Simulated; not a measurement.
AlMe2(OtBu) (C6H15AlO). Charge 0, multiplicity 1. Geometry r2SCAN-D4/def2-SVP, basis def2-TZVP.

Cartesian coordinates in Å:
```
Al 0.389 -1.250 -1.165
C 1.160 -2.920 -0.504
H 1.516 -3.586 -1.308
H 0.417 -3.489 0.083
H 2.007 -2.734 0.179
C -0.002 -0.898 -3.048
H 0.467 0.043 -3.386
H -1.087 -0.769 -3.209
H 0.337 -1.701 -3.723
O 0.024 -0.047 -0.040
C -0.287 0.955 0.889
C -0.673 0.290 2.214
C 0.951 1.839 1.076
C -1.455 1.783 0.344
H -0.927 1.038 2.982
H -1.544 -0.367 2.067
H 0.162 -0.324 2.587
H 1.796 1.233 1.442
H 0.762 2.646 1.801
H 1.240 2.293 0.115
H -2.333 1.138 0.183
H -1.181 2.237 -0.621
H -1.739 2.588 1.041
```

```tsv
run	HOMO (eV)	LUMO (eV)
A	-6.05	-0.36
B	-5.77	-0.72
C	-9.41	1.48
D	-7.13	0.07
E	-6.92	-0.16
```

B3LYP takes the VWN-RPA correlation.

Problem. The runs used B3LYP, PBE, PBE0, r2SCAN, ωB97M-V. Estimate which is which.

Solution. A r2SCAN (0 % exact exchange); B PBE (0 % exact exchange); C ωB97M-V (range-separated); D PBE0 (25 % exact exchange); E B3LYP (20 % exact exchange). Exact exchange lowers occupied and raises empty levels; among semilocal functionals meta-GGAs tend to open the gap a little, and such runs are hard to tell apart. The gap grows from 5.05 eV (PBE) to 10.88 eV (ωB97M-V).

Time and hardware: 5 timed runs behind this (inputs of 23 atoms) needed 3.5 to 14 s of wall time each (median 6 s), on 4 threads of Intel Xeon Platinum 8488C. For example: r2SCAN-D4/def2-TZVP single point, 7 s; wB97M-V/def2-TZVP single point, 14 s. Each time covers all that its run computed. The hosts were shared, so the times are rough. The program was a development build.
